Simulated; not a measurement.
Computed with an electronic-structure code on PBE0-D4/def2-TZVP structures; ΔE is electronic, products minus reactants. CCSD(T)/CBS adds triple-zeta CCSD(T) − MP2 to the extrapolated MP2 energy (def2 sets, frozen cores). This one scheme is used for every species. DFT in def2-TZVPP. B3LYP here is the variant with VWN-RPA as its local correlation; programs differ in this. Each species was taken in one conformer, which may not be the lowest.

Reaction (redistribution): `COB(O)Cl` + `C[CH2][Al]([OH])[SH]` → `COB(O)S` + `C[CH2][Al]([OH])[Cl]`

| level | ΔE (kcal/mol) | difference from CCSD(T)/CBS |
| --- | --- | --- |
| PBE-D4 | -7.1 | 0.5 |
| r2SCAN-D4 | -7.7 | -0.1 |
| B3LYP-D4 | -7.7 | -0.1 |
| ωB97X-V | -7.8 | -0.2 |
| ωB97M-V | -7.6 | 0.0 |
| B2PLYP | -7.7 | -0.1 |
| PBE | -7.1 | 0.5 |
| PBE0 | -7.4 | 0.2 |
| SCS-MP2/def2-TZVPP | -7.6 | 0.0 |
| CCSD/def2-TZVPP | -7.6 | 0.0 |
| CCSD(T)/def2-TZVPP | -7.5 | 0.1 |
| HF/def2-QZVPP | -8.2 | -0.6 |
| MP2/def2-QZVPP | -7.7 | -0.1 |
| HF/CBS(def2) | -8.2 | -0.6 |
| MP2/CBS(def2) | -7.8 | -0.2 |
| CCSD/CBS(def2) | -7.8 | -0.2 |
| CCSD(T)/CBS | -7.6 | 0 |

Largest T1 diagnostic among the species: 0.012.

CCSD(T)/CBS has its own doubt, a few kJ/mol and more with outer-core shells, so smaller differences from it don't rank the levels.

Wall times of runs on species here: PBE0-D4/def2-TZVP vibrational analysis (2 runs), 91 s to 2.5 min each. They ran on 2 to 4 threads of AMD EPYC 7R13 or Arm Neoverse V2, plus one NVIDIA H100 GPU for one of the runs. Shared hosts and GPUs; development build.
